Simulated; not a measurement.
Reactions of H$_{7}$NO$_{2}$Si$_{2}$, SMILES `N[SiH2][SiH](O)O`.

Program: an electronic-structure code. Geometries: PBE0-D4/def2-TZVP. ΔE: electronic, gas phase. CCSD(T)/CBS adds triple-zeta CCSD(T) − MP2 to the extrapolated MP2 energy (def2 sets, frozen cores). This one scheme is used for every species. DFT in def2-TZVPP. For Ge outer-core shells are correlated without core-valence functions, which leaves a few kJ/mol of doubt a bond. Scalar relativity is left out up to krypton. Each species was taken in one conformer, which may not be the lowest.

| reaction | ωB97X-V (kJ/mol) | CCSD(T)/CBS(def2) (kJ/mol) |
| --- | --- | --- |
| `N[SiH2][SiH](O)O` + `C[SiH](O)O` → `C[SiH](O)O[SiH](O)O` + `N[SiH3]` | -154 | -159 |
| `N[SiH2][SiH](O)O` + NH₃ → `N[SiH2][SiH](N)O` + H₂O | 45 | 42 |
| `N[SiH2][SiH](O)O` + `CC(O)(O)F` → `C[SiH2][SiH](O)O` + `NC(O)(O)F` | 43 | 48 |
| `N[SiH2][SiH](O)O` + `SS` → `N[SiH2]SS` + `O[SiH2]O` | -82 | -89 |
| `N[SiH2][SiH](O)O` → `O[SiH2]O` + `N[SiH]` | 152 | 140 |
| `N[SiH2][SiH](O)O` + `C=C` → `C=C[SiH2][SiH](O)O` + NH₃ | 42 | 40 |
| `N[SiH2][SiH](O)O` + `O[Si](O)(F)F` → `O[SiH](O)O[Si](O)(F)F` + `N[SiH3]` | -155 | -160 |
| `N[SiH2][SiH](O)O` + `[NH2][GeH2][OH]` → `[OH][GeH2][NH][SiH](O)O` + `N[SiH3]` | -112 | -117 |
| `N[SiH2][SiH](O)O` → `N[SiH3]` + `O[Si]O` | 126 | 117 |
| `N[SiH2][SiH](O)O` + `N[Si](O)(O)O` → `N[SiH2]O[Si](N)(O)O` + `O[SiH2]O` | -141 | -146 |

Largest T1 diagnostic: 0.015, for `N[SiH]`.

Wall times of runs on species here (3 to 15 atoms): PBE0-D4/def2-TZVPP single point (23 runs), 0.2 to 12 s each on 2 to 4 threads, plus one NVIDIA H100 GPU for 5 of the runs; PBE0-D4/def2-TZVP vibrational analysis (15 runs), 0.8 s to 2.9 min each on 2 to 4 threads. They ran on various AMD EPYC and Arm Neoverse processors (where recorded). Some hosts and some GPUs were shared, so the times are rough. The program was a development build.
